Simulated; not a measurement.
`C/C=[CH]/[GeH3]` + `BCO` → `B[CH2][GeH3]` + `C/C=C/O` at 700 K and 1 bar (formal exchange of groups at a Ge–C bond).

Computed with an electronic-structure code on PBE0-D4/def2-TZVP structures; ΔE is electronic, products minus reactants. CCSD(T)/CBS is the MP2 limit (def2-TZVPP, def2-QZVPP) plus CCSD(T) − MP2 in def2-TZVPP, frozen cores. Double bonds are as drawn, so ΔE can hold a change between cis and trans. For Ge outer-core shells are correlated without core-valence functions, which leaves a few kJ/mol of doubt a bond. Scalar relativity is left out up to krypton. One conformer a species, not always the lowest. Close contacts that the SMILES don't draw, and that count in the energies: O···B 1.68 Å in `BCO`.

| species | CCSD(T)/CBS energy (Eh) | H − E (kJ/mol) | S (J/(mol·K)) |
| --- | --- | --- | --- |
| `C/C=[CH]/[GeH3]` | -2195.05457 | 323.0 | 452.3 |
| `BCO` | -140.98918 | 216.8 | 332.5 |
| `B[CH2][GeH3]` | -2143.14744 | 254.6 | 425.2 |
| `C/C=C/O` | -192.91632 | 284.2 | 381.1 |

H − E and S are ideal-gas, rigid-rotor, harmonic terms from PBE0-D4/def2-TZVP, for one conformer and one mirror image of each species. 1 Eh = 2625.50 kJ/mol, R = 8.31446 J/(mol·K).

Question: By hand: ΔE, ΔH, ΔS and ΔG.

Answer: ΔE = (-2143.14744) + (-192.91632) − (-2195.05457) − (-140.98918) = -0.02001 Eh = -52.5 kJ/mol. Δ(H − E) = 254.6 + 284.2 − 323.0 − 216.8 = -1.0, so ΔH = -53.5 kJ/mol. ΔS = 425.2 + 381.1 − 452.3 − 332.5 = 21.5 J/(mol·K). ΔG = -53.5 − 700 × (21.5)/1000 = -68.5 kJ/mol.

Question: By hand: the equilibrium constant, and the temperature at which ΔG would vanish if ΔH and ΔS stayed fixed.

Answer: log₁₀ K = −ΔG/(RT ln 10) = 5.1. ΔH and −TΔS have one sign here, so there is no such temperature.

ΔH outweighs TΔS. A doubt of 5 kJ/mol in ΔE shifts log₁₀ K by 0.4 here. Other conformers and mirror images would add mixing entropy, several J/(mol·K) or more a flexible species. Modes under 60 cm⁻¹, often nearly free rotors, make the harmonic entropy too high. These are equilibria of isolated gas molecules and say nothing of rates. Largest T1 diagnostic: 0.012 (customary marks: 0.02 for closed shells, 0.045 for open ones).

Wall times of runs on species here (8 to 12 atoms): PBE0-D4/def2-TZVPP single point (4 runs), 1.6 to 4.1 s each; PBE0-D4/def2-TZVP relaxation (4 runs), 11 to 27 s each; MP2/def2-QZVPP single point (4 runs), 10 to 28 s each; CCSD(T)/def2-TZVPP single point (4 runs), 20 s to 3.6 min each; PBE0-D4/def2-TZVP vibrational analysis (4 runs), 49 s to 2.7 min each. They ran on 2 to 4 threads of various Arm Neoverse and Intel Xeon processors. The hosts were shared, so the times are rough. The program was a development build.
